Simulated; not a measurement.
The gradient vanishes at this geometry of [CH3]− (point group D3h).

```xyz
4

C      0.0000     0.0000     0.0000
H      1.0849     0.0000     0.0000
H     -0.5425     0.9396     0.0000
H     -0.5425    -0.9396     0.0000
```
Charge -1, spin multiplicity 1.

Task: Is this stationary point a minimum or a saddle point for frozen-core MP2/def2-TZVPD, restricted? Give the evidence from the Hessian.

Result: First-order saddle, 812i cm⁻¹. Harmonic wavenumbers (cm⁻¹): 812i, 1368, 1368, 3098, 3244, 3244. The lowest imaginary mode moves mainly H2, H3, H4. Stepping along it and relaxing lowers the energy by 6.17 kcal/mol: the bonds are kept, in a shape that is pyramidal, angles summing to 316° (that point against this one: sorted bond angles differing by up to 15°), and the point group is then C3v (minimum).
